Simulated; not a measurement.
Values are calculated unless marked as measured or tabulated.
All-electron atom: W4+ in [Xe] 4f14 5d1.5 6s0.5 (fractional occupations, a model configuration). Code: a radial shooting solver on a logarithmic mesh with Libxc functionals. Model: Dirac Kohn-Sham, PBE, spin-unpolarised, spherical densities, point nucleus; open shells are shared between the two j in proportion to 2j + 1.

Normalised radial functions P(r) = r R(r) (large component), r in bohr:

r            5p1/2    5d3/2    5d5/2
0.0007923   0.0050   0.0000   0.0000
0.00123     0.0079   0.0000   0.0000
0.001925    0.0131   0.0001   0.0000
0.00299     0.0220   0.0002   0.0001
0.004679    0.0385   0.0005   0.0003
0.007265    0.0670   0.0015   0.0010
0.01137     0.1156   0.0045   0.0034
0.01766     0.1847   0.0132   0.0108
0.02764     0.2561   0.0368   0.0320
0.04291     0.2548   0.0901   0.0818
0.06716     0.0654   0.1844   0.1736
0.1043     -0.2751   0.2663   0.2600
0.1632     -0.3327   0.1744   0.1842
0.2534      0.2392  -0.1757  -0.1538
0.3967      0.5359  -0.4036  -0.4005
0.6159     -0.3144  -0.0146  -0.0465
0.964      -1.0770   0.6568   0.6214
1.497      -0.7489   0.8609   0.8575
2.343      -0.1811   0.4999   0.5185
3.638      -0.0123   0.1211   0.1315
5.694      -0.0001   0.0073   0.0084

5p1/2: eigenvalue -94.664 eV, 3 radial nodes at r = 0.0735, 0.218, 0.543 bohr, <r> = 1.15 bohr, 90 % of the charge inside 1.67 bohr. 5d3/2: eigenvalue -45.448 eV, 2 radial nodes at r = 0.209, 0.622 bohr, <r> = 1.63 bohr, 90 % of the charge inside 2.43 bohr. 5d5/2: eigenvalue -44.332 eV, 2 radial nodes at r = 0.213, 0.636 bohr, <r> = 1.66 bohr, 90 % of the charge inside 2.48 bohr.

Cost: the calculation behind this took 0.18 s of wall time on one thread (processor not recorded).
